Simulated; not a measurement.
Geometry optimisation, DFT PBE-D3(BJ), scalar-relativistic, plane waves, PAW.

input.yaml

```yaml
accuracy: low
crystal:
  lattice:
    - [7.398, 0.0, 0.0]
    - [-3.699, 6.406856, 0.0]
    - [0.0, 0.0, 13.0]
  atoms:
    - { symbol: C, position: [0.0, 0.0, 0.0769231] }
    - { symbol: C, position: [0.2222222, 0.1111111, 0.0769231] }
    - { symbol: C, position: [0.0, 0.3333333, 0.0769231] }
    - { symbol: C, position: [0.2222222, 0.4444444, 0.0769231] }
    - { symbol: C, position: [0.0, 0.6666667, 0.0769231] }
    - { symbol: C, position: [0.2222222, 0.7777778, 0.0769231] }
    - { symbol: C, position: [0.3333333, 0.0, 0.0769231] }
    - { symbol: C, position: [0.5555556, 0.1111111, 0.0769231] }
    - { symbol: C, position: [0.3333333, 0.3333333, 0.0769231] }
    - { symbol: C, position: [0.5555556, 0.4444444, 0.0769231] }
    - { symbol: C, position: [0.3333333, 0.6666667, 0.0769231] }
    - { symbol: C, position: [0.5555556, 0.7777778, 0.0769231] }
    - { symbol: C, position: [0.6666667, 0.0, 0.0769231] }
    - { symbol: C, position: [0.8888889, 0.1111111, 0.0769231] }
    - { symbol: C, position: [0.6666667, 0.3333333, 0.0769231] }
    - { symbol: C, position: [0.8888889, 0.4444444, 0.0769231] }
    - { symbol: C, position: [0.6666667, 0.6666667, 0.0769231] }
    - { symbol: C, position: [0.8888889, 0.7777778, 0.0769231] }
    - { symbol: S, position: [0.0050654, 0.8347215, 0.2076923] }
    - { symbol: H, position: [0.090263, 1.040254, 0.2230769] }
    - { symbol: H, position: [-0.1889172, 0.7991259, 0.2230769] }
basis:
  ecutwfc: 420.0
kpoints:
  mp_grid: { grid: [2, 2, 1] }
hamiltonian:
  xc: pbe
  dispersion: d3bj
scf:
  occupations: { method: fermi_dirac, width: 0.02 }
  lower_state_search: "off"
relax:
  f_tol: 0.08
  max_steps: 25
  adjacent_minimum: "off"
output:
  write_density: true
  write_potential: true
  elf: true
  volumetric_format: npy
```

Run as:

```bash
$ dft run input.yaml --threads 1 --pin off --max-ram 3072MiB --backend cpu --events-out ev --progress --plain --runs-dir out
```

Question: Where does it end, and by what steps?

Answer: The forces met the threshold. The threshold is loose, so the end isn't yet a minimum. The force dipped under the threshold on the way, but the program's further checks kept it going. Limits of this set-up: coarse k mesh, slab without dipole correction, low accuracy level. After 18 steps the energy has fallen by 6.339 eV; S19 moved furthest, 1.79 Å. The start is strongly strained (largest force component 8 eV/Å), so its close contacts needn't be bonds. Parted: C18–S19 (1.86 → 3.73 Å).

```
step  energy less start (eV)  largest force component (eV/Å)  accepted
   0                  0.0000                           8.496       yes
   1                 -2.1151                           7.087       yes
   2                 -3.7075                           4.887       yes
   3                 -4.6999                           3.207       yes
   4                 -5.3672                           1.786       yes
   5                 -5.7928                           1.270       yes
   6                 -6.0861                           0.821       yes
   7                 -6.2380                           0.428       yes
   8                 -6.3117                           0.223       yes
   9                 -6.3279                           0.248       yes
  10                 -6.3234                           0.453        no
  11                 -6.3316                           0.116       yes
  12                 -6.3332                           0.052       yes
  13                 -6.3311                           0.394        no
  14                 -6.3351                           0.117       yes
  15                 -6.3367                           0.163       yes
  16                 -6.3385                           0.118       yes
  17                 -6.3394                           0.068       yes
  18                 -6.3394                           0.068       yes
```

```xyz
21
Lattice="7.3980 0.0000 0.0000 -3.6990 6.4069 0.0000 0.0000 0.0000 13.0000" Properties=species:S:1:pos:R:3
C -0.003 0.001 0.808
C 1.239 0.717 0.814
C -1.221 2.138 0.819
C -0.003 2.841 0.820
C -2.460 4.260 0.811
C -1.221 4.975 0.816
C 2.478 0.002 0.817
C 3.696 0.706 0.821
C 1.239 2.124 0.820
C 2.478 2.840 0.820
C -0.003 4.272 0.820
C 1.238 4.989 0.820
C 4.938 -0.011 0.819
C 6.177 0.704 0.815
C 3.696 2.136 0.820
C 4.938 2.854 0.817
C 2.478 4.274 0.815
C 3.697 4.977 0.807
S -3.279 5.539 4.468
H -3.149 6.619 3.661
H -4.244 5.024 3.671
```

Whether the end is a true minimum wasn't checked by a vibrational analysis.

Time of the run: 45 s on 1 thread of AMD EPYC 9R45 96-Core Processor (Zen 5), on a shared host, peak memory 0.78 GiB.
